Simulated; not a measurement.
Th XXII, configuration [Xe] 4f14 5d1. Method: non-relativistic Kohn-Sham, LDA (Slater exchange, Perdew-Wang correlation), spin-unpolarised, spherical densities, point nucleus; relativity is left out, which matters for an element this heavy; computed with a radial shooting solver on a logarithmic mesh with Libxc functionals.

Normalised radial functions P(r) = r R(r), r in bohr:

```
   r/bohr * 6s (the largest magnitude, 1.01, reaches the edge; | marks zero)
 0.001298                             |*
 0.001717                             | *
 0.002272                             | *
 0.003006                             |  *
 0.003977                             |   *
 0.005305                             |   *
 0.007019                             |   *
 0.009287                             |    *
  0.01229                             |   *
  0.01626                             | *
  0.02169                             *
  0.02869                          *  |
  0.03796                       *     |
  0.05023                      *      |
    0.067                         *   |
  0.08864                             |  *
   0.1173                             |         *
   0.1552                             |       *
   0.2053                          *  |
   0.2739               *             |
   0.3624                     *       |
   0.4794                             |          *
   0.6344                             |                  *
   0.8394                             *
    1.119  *                          |
    1.481  *                          |
     1.96                  *          |
    2.593                           * |
    3.431                             *
```

6s (empty): eigenvalue -351.81 eV, 5 radial nodes at r = 0.0213, 0.0788, 0.193, 0.412, 0.839 bohr, <r> = 1.26 bohr, 90 % of the charge inside 1.73 bohr.

Time and hardware: the run behind this took 0.11 s on one thread (processor not recorded).
